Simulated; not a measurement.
## Ligand exchange: GeH2(CH3)Cl + CH4S → GeH2(CH3)(SH) + CH3Cl

Species: GeH2(CH3)Cl, singlet; CH4S (methanethiol) `CS`, singlet; GeH2(CH3)(SH), singlet; CH3Cl (chloromethane) `CCl`, singlet. The partners trade Cl for SH: Ge–Cl and C–SH bonds give way to Ge–SH and C–Cl.

Shapes, held fixed at every level: PBE0-D4/def2-TZVP. Flexible molecules stand in one conformer, not always the lowest. Programs: an electronic-structure code. The zero-point and thermal change to 298 K, harmonic and unscaled (PBE0-D4/def2-TZVP), is -0.4 kJ/mol.

| level | kind | ΔH(298 K) (kJ/mol) | less CCSD(T)/def2-TZVPP | core time (sum over the molecules) |
| --- | --- | --- | --- | --- |
| HF/def2-TZVPP | Hartree–Fock | +50.4 | +8.0 | – |
| SPW92/def2-TZVPP | LDA | +39.9 | -2.5 | 7 s |
| r2SCAN-D4/def2-TZVPP | meta-GGA | +43.1 | +0.7 | 29 s |
| wB97M-V/def2-TZVPP | range-separated hybrid | +44.8 | +2.4 | 63 s |
| CCSD(T)/def2-SVP | coupled cluster or CI | +45.7 | +3.3 | 17 s |
| CCSD/def2-TZVPP | coupled cluster or CI | +43.8 | +1.4 | – |
| CCSD(T)/def2-TZVPP | coupled cluster or CI | +42.4 | 0.0 | 3.1 min |

The highest level, CCSD(T)/def2-TZVPP, gives ΔH(298 K) = +42.4 kJ/mol; the levels span +39.9 to +50.4. The column of differences is taken from that level and isn't an error. No measured value is set beside it here. Relativity is left out for Ge unless named. Correlated rows may include outer-core shells of Ge, which these sets cover unevenly. Core time is wall time times threads, on shared x86 and Arm servers, and rough.

Time and hardware: 24 timed runs behind this (inputs of 5 to 9 atoms) took 0.2 s to 1.7 min of wall time each (median 3.7 s), on 2 to 4 threads of AMD EPYC 7R13 or Intel Xeon 6975P-C (where recorded), plus one NVIDIA H100 GPU for one of the runs. Some hosts and some GPUs were shared, so the times are rough. The program was a development build.
